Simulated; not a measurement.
Someone proposes this structure and relaxes it. C2H5B (intended: SMILES BC=C), torsions set: H4-B1-C2-C3 = -60 deg.

```xyz
8

B      1.0780     0.3879    -0.6195
C      0.0032     0.1981     0.5042
C     -1.1008    -0.5231     0.2989
H      1.6223    -0.5553    -1.0768
H      1.3516     1.4673    -1.0161
H      0.1668     0.6669     1.4693
H     -1.2930    -1.0045    -0.6561
H     -1.8281    -0.6372     1.0962
```
Charge 0, spin multiplicity 1.

Problem. What does the optimisation end at, by PBE/def2-TZVP, restricted as run?

Solution. After 11 energy evaluations the energy has fallen by 5.98 kcal/mol and the intended bonds are there. The end point (Cs): minimum. The set torsions now read 0°.

Final geometry:
Distances (Å): B1–C2 1.539, B1–H4 1.205, B1–H5 1.203, C2–C3 1.350, C2–H6 1.097, C3–H7 1.094, C3–H8 1.095; angles (°): C2–B1–H4 118.7, C2–B1–H5 121.9, H4–B1–H5 119.3, B1–C2–C3 121.0, B1–C2–H6 121.6, C3–C2–H6 117.5, C2–C3–H7 120.6, C2–C3–H8 123.1, H7–C3–H8 116.4.

Bonds are judged by distance (1.2 times the sum of covalent radii, 1.32 for bridging hydrogen, 1.5 where pieces are held stiffly; atoms across a flat four-ring of two O, N, S or halogen bridges, and doubly bridged s-block atoms, are not joined).
